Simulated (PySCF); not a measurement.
Choosing a molecule for a target property.

Each SMILES stands for a single optimised conformer of the isolated species (atoms past krypton carry core potentials, spin–orbit coupling is left out). Electronic properties by PySCF.

Dipoles, sizes and rotational constants follow the conformer. The torsions of the flexible species, by atom-mapped SMILES:
- `[OH:1][B:2]([OH:3])[GeH2:4][CH2:5][GeH3:6]`: O1–B2–Ge4–C5 28°, B2–Ge4–C5–Ge6 65°, H–O1–B2–O3 1°, H–O3–B2–O1 1°
- `[CH3:1][C@@H:2]([Cl:3])[C:4]([Cl:5])=[Se:6]`: C1–C2–C4–Cl5 -63°
- `[CH3:1][CH:2]([CH3:3])[AlH-:4]1[Cl+:5][AlH2-:6][Cl+:7]1`: C1–C2–Al4–Cl5 -175°
- `[OH:1][B:2]([OH:3])[B:4]1[O:5][CH2:6][CH2:7][O:8]1`: O1–B2–B4–O5 -2°, H–O1–B2–O3 180°, H–O3–B2–O1 0°

Problem. Wanted: static isotropic polarisability between 110 au and 120 au (CAM-B3LYP/def2-SVPD) and HOMO–LUMO gap above 7.5 eV (CAM-B3LYP/def2-SVPD), at PBE0-D3(BJ)/def2-SVP geometries. Which candidate meets both?
A. `C[C@@H](Cl)C(Cl)=[Se]`
B. `[F][Mo]([F])([F])([F])=[S]`
C. `O[B](O)[GeH2][CH2][GeH3]`
D. `[SiH3][Cu]<-[S]1CCCC1`
E. `C[CH](C)[AlH-]1[Cl+][AlH2-][Cl+]1`

Solution. E. Computed values:
```csv
species,static isotropic polarisability,HOMO–LUMO gap
[F][Mo]([F])([F])([F])=[S],61.4 au,7.55 eV
C[C@@H](Cl)C(Cl)=[Se],94.6 au,6.11 eV
O[B](O)[GeH2][CH2][GeH3],98.5 au,9.45 eV
C[CH](C)[AlH-]1[Cl+][AlH2-][Cl+]1,115.5 au,8.88 eV
[SiH3][Cu]<-[S]1CCCC1,125.5 au,7.37 eV
```

Problem. Wanted: HOMO energy above -8.5 eV (CAM-B3LYP/def2-SVPD) and smallest rotational constant below 0.9 GHz (PBE0-D3(BJ)/def2-SVP), at PBE0-D3(BJ)/def2-SVP geometries. Which candidate meets both?
A. `[F][Mo]([F])([F])([F])=[S]`
B. `O[B](O)[GeH2][CH2][GeH3]`
C. `OB(O)B1OCCO1`
D. `C(=[Se])([C@H](Cl)C)Cl`
E. `C[CH](C)[AlH-]1[Cl+][AlH2-][Cl+]1`

Solution. D. Computed values:
```
                          species  HOMO energy  smallest rotational constant
       [F][Mo]([F])([F])([F])=[S]    -11.12 eV                     1.880 GHz
                     OB(O)B1OCCO1     -9.62 eV                     1.020 GHz
         O[B](O)[GeH2][CH2][GeH3]     -9.34 eV                     0.624 GHz
C[CH](C)[AlH-]1[Cl+][AlH2-][Cl+]1     -8.78 eV                     0.726 GHz
           C(=[Se])([C@H](Cl)C)Cl     -8.21 eV                     0.777 GHz
```

Wall-clock times: PBE0-D3(BJ)/def2-SVP geometry optimisation (5 runs, 6 to 17 atoms), 50 s to 5.9 min each; TDDFT CAM-B3LYP/def2-SVPD (6 runs, 6 to 18 atoms), 53 s to 7.6 min each. They ran on one thread of Arm Neoverse V1 or Intel Xeon Platinum 8259CL (where recorded). This isn't a like-for-like benchmark. Some hosts were shared with other jobs, which can slow a run.
